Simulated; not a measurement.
`C[SiH2][Se]C=O` + `[SH][GaH2]` → `C[SiH2][S][GaH2]` + `O=C[SeH]`  (ligand exchange at the Si–Se bond)

Computed with an electronic-structure code on PBE0-D4/def2-TZVP structures; ΔE is electronic, products minus reactants. CCSD(T)/CBS adds triple-zeta CCSD(T) − MP2 to the extrapolated MP2 energy (def2 sets, frozen cores). For Ga, Se outer-core shells are correlated without core-valence functions, which leaves a few kJ/mol of doubt a bond. Scalar relativity is left out up to krypton. One conformer a species, not always the lowest.

```csv
species,MP2/CBS(def2) energy (Eh)
`C[SiH2][Se]C=O`,-2844.61252
`[SH][GaH2]`,-2323.49511
`C[SiH2][S][GaH2]`,-2653.03880
`O=C[SeH]`,-2515.06914
```

(1) Work out ΔE.

Largest T1 diagnostic among the species: 0.015.

Answers

(1) ΔE = (-2653.03880) + (-2515.06914) − (-2844.61252) − (-2323.49511) = -0.00031 Eh = -0.8 kJ/mol. CCSD(T)/CBS gives -0.4 kJ/mol.

The D4 term adds −4.2 kJ/mol with B3LYP and −2.2 kJ/mol with PBE0; it sums over pairs of atoms, weighted by their polarisabilities, and B3LYP, whose exchange is more repulsive, gets the larger term.

B3LYP here is the variant with VWN-RPA as its local correlation; programs differ in this.

Wall-clock times of runs on species here: PBE0-D4/def2-TZVP vibrational analysis (3 runs), 30 to 69 s each. They ran on 2 threads of AMD EPYC 7R13 or Arm Neoverse N1 (where recorded), plus one NVIDIA H100 GPU for one of the runs. Some shared hosts and GPUs; development build.
